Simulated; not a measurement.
Values are calculated unless marked as measured or tabulated.
Lr68+, 35 electrons, occupied as [Ar] 3d10 4s2 4p5 (the NIST ground configuration).

Code: a radial shooting solver on a logarithmic mesh with Libxc functionals. Model: Dirac Kohn-Sham, BLYP, spin-unpolarised, spherical densities, finite nucleus; open shells fill j = l - 1/2 first; Fermi nuclear charge, rms radius 5.95 fm (estimated from 0.836 A^(1/3) + 0.57 fm).

Energy parts (hartree):
total: -33598.2819
kinetic: 45443.2899
electron-nucleus: -83925.1276
Hartree: 5299.5695
exchange-correlation: -416.0138

Orbitals (lengths in bohr, moments of r in powers of bohr; <r^-3> diverges for s and p1/2):
[
 {"orbital": "1s1/2", "occ.": "2", "eigenvalue (hartree)": "-5794.435", "<r^-3>": "-", "small-component weight": "1.67e-01"},
 {"orbital": "2s1/2", "occ.": "2", "eigenvalue (hartree)": "-1261.278", "<r^-3>": "-", "small-component weight": "4.04e-02"},
 {"orbital": "2p1/2", "occ.": "2", "eigenvalue (hartree)": "-1228.834", "<r^-3>": "-", "small-component weight": "4.07e-02"},
 {"orbital": "2p3/2", "occ.": "4", "eigenvalue (hartree)": "-977.1585", "<r^-3>": "53900", "small-component weight": "3.26e-02"},
 {"orbital": "3s1/2", "occ.": "2", "eigenvalue (hartree)": "-441.3406", "<r^-3>": "-", "small-component weight": "1.45e-02"},
 {"orbital": "3p1/2", "occ.": "2", "eigenvalue (hartree)": "-426.6157", "<r^-3>": "-", "small-component weight": "1.45e-02"},
 {"orbital": "3p3/2", "occ.": "4", "eigenvalue (hartree)": "-364.7767", "<r^-3>": "14700", "small-component weight": "1.22e-02"},
 {"orbital": "3d3/2", "occ.": "4", "eigenvalue (hartree)": "-342.5806", "<r^-3>": "2650", "small-component weight": "1.20e-02"},
 {"orbital": "3d5/2", "occ.": "6", "eigenvalue (hartree)": "-330.7966", "<r^-3>": "1896", "small-component weight": "1.14e-02"},
 {"orbital": "4s1/2", "occ.": "2", "eigenvalue (hartree)": "-213.3380", "<r^-3>": "-", "small-component weight": "6.61e-03"},
 {"orbital": "4p1/2", "occ.": "2", "eigenvalue (hartree)": "-206.6789", "<r^-3>": "-", "small-component weight": "6.54e-03"},
 {"orbital": "4p3/2", "occ.": "3", "eigenvalue (hartree)": "-185.2096", "<r^-3>": "5376", "small-component weight": "5.78e-03"}
]

The highest occupied level is 4p3/2 at -5039.8 eV. Summed over all electrons, <r^2> = 0.8298 bohr^2, which gives a Langevin (diamagnetic) susceptibility term of -0.657 x 10^-6 cm^3/mol.

Time and hardware: the run behind this took 0.09 s of wall time on one thread (processor not recorded).
